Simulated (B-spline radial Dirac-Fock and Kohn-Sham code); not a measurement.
## Form factor and incoherent scattering function of F³⁺

System: fluorine as F³⁺, configuration [He] 2s2 2p2.

These are calculated numbers from an atomic code on a B-spline grid; the model is Dirac-Fock orbitals of the configuration average with a finite nucleus. f₀ is the Fourier transform of the spherical electron density, S the Waller-Hartree incoherent function, and s = sin θ/λ. The electron scattering factor follows from the Mott-Bethe formula f_e = 0.023934 Å⁻¹·(Z − f₀)/s².

| s (Å⁻¹) | f₀ | S | f_e (Å) |
| --- | --- | --- | --- |
| 0 | 6.000 | 0.000 | – |
| 0.05 | 5.935 | 0.095 | 29.345 |
| 0.07 | 5.873 | 0.184 | 15.273 |
| 0.08 | 5.835 | 0.239 | 11.835 |
| 0.1 | 5.746 | 0.366 | 7.788 |
| 0.13 | 5.581 | 0.598 | 4.842 |
| 0.16 | 5.383 | 0.867 | 3.381 |
| 0.19 | 5.161 | 1.161 | 2.545 |
| 0.24 | 4.751 | 1.676 | 1.766 |
| 0.3 | 4.233 | 2.276 | 1.268 |
| 0.37 | 3.649 | 2.885 | 0.936 |
| 0.46 | 2.996 | 3.480 | 0.679 |
| 0.58 | 2.355 | 3.986 | 0.473 |
| 0.71 | 1.921 | 4.309 | 0.336 |
| 0.89 | 1.600 | 4.598 | 0.224 |
| 1.1 | 1.404 | 4.863 | 0.150 |
| 1.37 | 1.220 | 5.160 | 0.099 |
| 1.7 | 1.007 | 5.450 | 0.066 |
| 2.11 | 0.765 | 5.693 | 0.044 |
| 2.62 | 0.527 | 5.857 | 0.030 |
| 3.26 | 0.328 | 5.945 | 0.020 |
| 4.04 | 0.189 | 5.982 | 0.013 |
| 5.02 | 0.100 | 5.995 | 0.008 |

f₀ starts at the number of electrons, 6, and has fallen to half at s ≈ 0.46 Å⁻¹. The sum of ⟨r²⟩ over the electrons is 3.572 bohr². For an ion f_e diverges as s goes to zero, because of the net charge.
